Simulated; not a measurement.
Reactions of H$_{5}$OPSSi (`O[SiH2]PS`).

Gas-phase electronic energies from the program, PBE0-D4/def2-TZVP geometries. CBS: MP2 limit from def2 TZ/QZ plus the TZ coupled-cluster correction, frozen cores. This one scheme is used for every species. For Ga, Ge outer-core shells are correlated without core-valence functions, which leaves a few kJ/mol of doubt a bond. Scalar relativity is left out up to krypton. One conformer a species, not always the lowest. Close contacts that the SMILES don't draw, and that count in the energies: Ga···S 2.53 Å in `S[PH][GaH2]`.

(1) Order these by ΔE at CCSD(T)/CBS, lowest first. (Estimate.)
A. `O[SiH2]PS` + `C#[C][GeH3]` → `PS` + `O[SiH2]C#[C][GeH3]`
B. `O[SiH2]PS` + `NBCN` → `NBPS` + `NC[SiH2]O`
C. `O[SiH2]PS` + `C[SiH](O)F` → `C[SiH](F)[SiH2]O` + `OPS`
D. `O[SiH2]PS` + `C=[C](F)[GaH2]` → `S[PH][GaH2]` + `C=C(F)[SiH2]O`
E. `O[SiH2]PS` + `O[SiH2][SiH3]` → `O[SiH2]O[SiH2][SiH3]` + `PS`
F. `O[SiH2]PS` + `C=C[SiH2]O` → `C=C[SiH](O)[SiH2]O` + `PS`
G. `O[SiH2]PS` + `O[SiH2][SiH]([SiH3])Cl` → `O[SiH2]P[SiH3]` + `O[SiH2][SiH](S)Cl`

Largest T1 diagnostic: 0.014, for `S[PH][GaH2]`.

Results:

(1) E (-25.7 kcal/mol), G (-19.6 kcal/mol), D (-9.7 kcal/mol), A (-4.3 kcal/mol), B (+3.3 kcal/mol), F (+9.8 kcal/mol), C (+35.7 kcal/mol).

Wall-clock times of runs on species here: PBE0-D4/def2-TZVP vibrational analysis (14 runs), 20 s to 11 min each. They ran on 2 to 4 threads of various AMD EPYC, Arm Neoverse and Intel Xeon processors (where recorded). Some shared hosts; development build.
